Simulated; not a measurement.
Task: Ra40+, 48 electrons, occupied as [Kr] 4d10 4f2. Calculated with a radial shooting solver on a logarithmic mesh with Libxc functionals: scalar-relativistic Kohn-Sham, LDA (Slater exchange, VWN5 correlation), spin-polarised, spherical densities, finite nucleus; open shells are filled with parallel spins first (spin-orbit coupling, left out, can overturn this in heavy ions); Fermi nuclear charge, rms radius 5.7211 fm. Some entries of the table are withheld. Estimate them.

orbital,occ.,eigenvalue (eV),<1/r> (bohr^-1)
1s down,1,-105705.2,113.4
1s up,1,-105705.2,113.4
2s up,1,-20789.00,26.70
2s down,1,-20788.80,26.70
2p up,3,-17794.38,22.82
2p down,3,-17794.21,22.82
3s up,1,-6394.136,9.924
3s down,1,-6390.791,9.928
3p up,3,-5549.982,8.824
3p down,3,-5546.532,8.828
3d up,5,-4771.309,8.223
3d down,5,-4768.594,8.227
4s up,1,(1),4.587
4s down,1,(2),4.584
4p up,3,-2365.652,4.149
4p down,3,-2361.481,4.145
4d up,5,-2061.932,3.842
4d down,5,-2057.782,3.838
4f up,2,-1763.572,(3)
4f down,0,-1758.694,(4)

Result: 
(1) 4s up eigenvalue (eV): -2663.282
(2) 4s down eigenvalue (eV): -2658.823
(3) 4f up <1/r> (bohr^-1): 3.585
(4) 4f down <1/r> (bohr^-1): 3.582

Time and hardware: the run behind this took 0.21 s (wall time) on one thread (processor not recorded).
